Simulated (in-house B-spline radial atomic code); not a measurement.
Orbital energies and mean radii along the 39-electron series, configuration 1s2 2s2 2p6 3s2 3p6 3d10 4s2 4p6 4d3/2(3). The effective charge is n√(-2ε), a non-relativistic measure. Computed with an all-electron radial atomic-structure program (B-spline basis): Dirac-Hartree-Fock, jj configuration that fills j = l - 1/2 first, finite nuclei.

For ions that NIST doesn't list, the configuration is carried over from the isoelectronic series.

```tsv
ion	Z	energy of 4s1/2 (Eh)	mean radius of 4s1/2 (bohr)	energy of 4p3/2 (Eh)	mean radius of 4p3/2 (bohr)	effective charge of 4s1/2
Cn73+	112	-264.06	0.21426	-220.9	0.2413	91.924
Fl75+	114	-279.45	0.20775	-232.17	0.23561	94.564
Mc76+	115	?	?	?	?	?
Lv77+	116	?	?	?	?	?
Ts78+	117	-303.85	0.19834	-249.63	0.22751	98.607
Og79+	118	-312.37	0.19529	-255.61	0.22492	99.979
```

**Question.** Fill in the row of Mc76+.

**Answer.** energy of 4s1/2 (Eh): -287.4; mean radius of 4s1/2 (bohr): 0.20456; energy of 4p3/2 (Eh): -237.92; mean radius of 4p3/2 (bohr): 0.23286; effective charge of 4s1/2: 95.9.

**Question.** Fill in the row of Lv77+.

**Answer.** energy of 4s1/2 (Eh): -295.53; mean radius of 4s1/2 (bohr): 0.20143; energy of 4p3/2 (Eh): -243.74; mean radius of 4p3/2 (bohr): 0.23016; effective charge of 4s1/2: 97.247.

**Question.** How does the screening of 4s1/2 change?

**Answer.** Z less the effective charge goes from 20.08 at Z = 112 to 18.02 at Z = 118.

Time and hardware: 6 timed runs behind this needed 0.32 to 0.51 s of wall time each (median 0.41 s), on one thread (processor not recorded).
